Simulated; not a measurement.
Values are calculated unless marked as measured or tabulated.
All-electron atom: Bi+ in [Hg] 6p2 (the NIST ground configuration). Code: a radial shooting solver on a logarithmic mesh with Libxc functionals. Model: scalar-relativistic Kohn-Sham, PBE, spin-polarised, spherical densities, finite nucleus; open shells are filled with parallel spins first (spin-orbit coupling, left out, can overturn this in heavy ions); Fermi nuclear charge, rms radius 5.5211 fm.

Local quantities along the radius. ELF = 1/(1 + alpha^2) is the electron localisation function; alpha = (tau - tau_W)/tau_unif compares the Pauli kinetic energy density with that of the uniform gas (summed over spins). tau is taken from the large components.

```
   r/bohr * ELF (the largest magnitude, 0.999, reaches the edge; | marks zero)
 0.001515 |                                                      *
 0.002053 |                                                      *
 0.002782 |                                                      *
  0.00377 |                                                      *
  0.00511 |                                                      *
 0.006981 |                                                     *
 0.009461 |                                                   *
  0.01282 |                                          *
  0.01738 |                         *
  0.02355 |                 *
  0.03192 |                            *
  0.04361 |                                       *
   0.0591 |                                   *
  0.08009 |                   *
   0.1085 |                          *
   0.1471 |                                      *
    0.201 |                      *
   0.2724 |                     *
   0.3691 |                                      *
   0.5003 |                            *
    0.678 |                 *
   0.9263 |                                   *
    1.255 |                              *
    1.701 |                    *
    2.306 |                          *
    3.125 |                                *
    4.269 |                   *
    5.786 |  *
    7.841 *
```

On this mesh the ELF has minima near r = 0.024, 0.093, 0.23, 0.68, 1.7 bohr, which separate the shells, and maxima near 0.051 (0.73), 0.15 (0.71), 0.37 (0.71), 1.1 (0.65), 3.1 (0.60).

Time and hardware: the calculation behind this took 0.39 s of wall time on one thread (processor not recorded).
